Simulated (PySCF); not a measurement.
# Two-component Hartree-Fock for Th⁸⁶⁺ (thorium, charge +86)

Start: [He] 2s2. Calculated with PySCF 2.14 in an uncontracted even-tempered set (16 s from 21 bohr⁻², ratio 2.6; 14 p from 27 bohr⁻², ratio 2.6; 7 d from 28 bohr⁻², ratio 2.8; 4 f from 520 bohr⁻², ratio 2.8): generalised Hartree-Fock with the X2C-1e Hamiltonian and a Gaussian nucleus; spin-orbit coupling (SO) screened by Boettger's factors.

```
spinor shell  electrons  ε, screened SO (eV)  weight of nominal j (screened SO)  rms radius, screened SO (bohr)
       1s1/2          2            -122251.8                              1.000                          0.0157
       2s1/2          2             -30732.0                              1.000                          0.0615
```

```
   quantity   screened SO
E (hartree)  -11424.49923
        M_J             0
       ⟨J²⟩         0.000
       ⟨L²⟩         0.000
       ⟨S²⟩         0.000
```

Breit and QED terms are absent; they matter most for the inner s and p1/2 levels.

Densities and radii are taken from the X2C orbitals without a picture-change correction, which distorts them close to the nucleus.
